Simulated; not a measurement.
Results of a calculation; reference values are marked as such.
All-electron atom: Hs IV in [Rn] 5f14 6d4 7s1.

Code: a radial shooting solver on a logarithmic mesh with Libxc functionals. Model: scalar-relativistic Kohn-Sham, TASK exchange with Perdew-Wang LDA correlation, spin-polarised, spherical densities, finite nucleus; open shells are filled with parallel spins first (spin-orbit coupling, left out, can overturn this in heavy ions); meta-GGA in the generalised Kohn-Sham scheme; Fermi nuclear charge, rms radius 5.97 fm (estimated from 0.836 A^(1/3) + 0.57 fm).

Energy parts (eV):
total: -1157214.56
kinetic: 1486493.44
electron-nucleus: -3040631.58
Hartree: 414079.75
exchange-correlation: -17156.17

Orbitals (lengths in bohr, moments of r in powers of bohr; <r^-3> diverges for s and p1/2; r(max) is where P^2 peaks):
orbital  occ.  eigenvalue (eV)   <1/r>    r(max)       <r^4>  <r^-3>
1s up       1        -174363.5   170.6  0.005803   7.851e-08       -
1s down     1        -174363.5   170.6  0.005803   7.851e-08       -
2s up       1        -34944.28   40.32   0.03682   9.808e-06       -
2s down     1        -34944.07   40.32   0.03682   9.808e-06       -
2p up       3        -26932.26   29.84   0.03347  0.00001110   97420
2p down     3        -26932.07   29.84   0.03347  0.00001110   97420
3s up       1        -9309.245   14.51    0.1060   0.0003475       -
3s down     1        -9309.175   14.51    0.1060   0.0003475       -
3p up       3        -7155.318   11.66    0.1133   0.0004889   25270
3p down     3        -7155.251   11.66    0.1133   0.0004888   25270
3d up       5        -5739.106   10.55   0.09362   0.0003906    2336
3d down     5        -5738.970   10.55   0.09362   0.0003906    2336
4s up       1        -2631.884   6.358    0.2349    0.006552       -
4s down     1        -2631.738   6.358    0.2349    0.006552       -
4p up       3        -1931.606   5.273    0.2598     0.01022    7235
4p down     3        -1931.469   5.273    0.2598     0.01022    7235
4d up       5        -1390.223   4.730    0.2623     0.01246   627.7
4d down     5        -1390.050   4.730    0.2624     0.01246   627.8
4f up       7        -871.4916   4.376    0.2220     0.01168   146.4
4f down     7        -871.3236   4.376    0.2220     0.01168   146.4
5s up       1        -680.5947   2.987    0.4715     0.09927       -
5s down     1        -680.2475   2.987    0.4715     0.09933       -
5p up       3        -449.9770   2.475    0.5354      0.1772    1997
5p down     3        -449.6855   2.474    0.5355      0.1773    1996
5d up       5        -255.6378   2.103    0.5909      0.3169   150.6
5d down     5        -255.3514   2.103    0.5910      0.3158   150.5
5f up       7         -76.3997   1.629    0.6692       1.023   23.51
5f down     7         -75.5958   1.642    0.6685      0.9391   23.87
6s up       1        -141.5772   1.319    0.9555       2.001       -
6s down     1        -140.4670   1.331    0.9526       1.911       -
6p up       3         -82.4761   1.015     1.162       5.149   363.3
6p down     3         -79.3982   1.045     1.149       4.495   390.1
6d up       4         -36.1284  0.7125     1.532       20.14   16.71
7s up       1         -35.7065  0.5607     2.142       47.98       -

The highest occupied level is 7s up at -35.706 eV. For comparison, the ionisation energy in NIST's Atomic Spectra Database is 37.7 eV (semi-empirical). In exact Kohn-Sham theory the highest level is minus the ionisation energy, but local and semilocal functionals leave it too shallow, through self-interaction and a potential that decays too fast; potentials with the right tail come closer. The spin density at the nucleus is 1588 e/bohr^3 (1s 12, 2s -12, 3s 7, 4s 7, 5s 4, 6s -191, 7s 1760).

Empty levels of this run are not shown, since the potential may be unsettled where no density lies.

The calculation behind this took 0.34 s of wall time on one thread (processor not recorded).
